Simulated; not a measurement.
The gradient vanishes at this geometry of [ZrH2(CH3)]+ (point group Cs).

```xyz
7

Zr    -1.1287     0.0000     0.0186
H     -2.0507     0.0000     1.5824
H     -1.9694     0.0000    -1.5916
C      0.9933     0.0000     0.0324
H      1.4567     0.0000     1.0339
H      1.3494    -0.8849    -0.5378
H      1.3494     0.8849    -0.5378
```
Charge +1, spin multiplicity 1.

Question: Is this stationary point a minimum or a saddle point for PBE-D3(BJ)/def2-TZVP with def2 ECPs, restricted as run? Give the evidence from the Hessian.

Answer: Saddle of order 2, 497i, 69i cm⁻¹. Modes (cm⁻¹): 497i, 69i, 260, 288, 551, 655, 833, 1134, 1308, 1314, 1742, 1756, 2887, 2951, 3020. The lowest imaginary mode moves mainly H3, H2. Stepping along it and relaxing lowers the energy by 10.3 kcal/mol: the bonds are kept, in a shape that is pyramidal, angles summing to 306° (that point against this one: sorted bond angles differing by up to 20°; H–C–Zr–H torsions 2/110/126° against 0/57/123/180°), and the point group is then Cs (minimum). The finite-difference Hessian keeps the D3 coordination weights fixed.
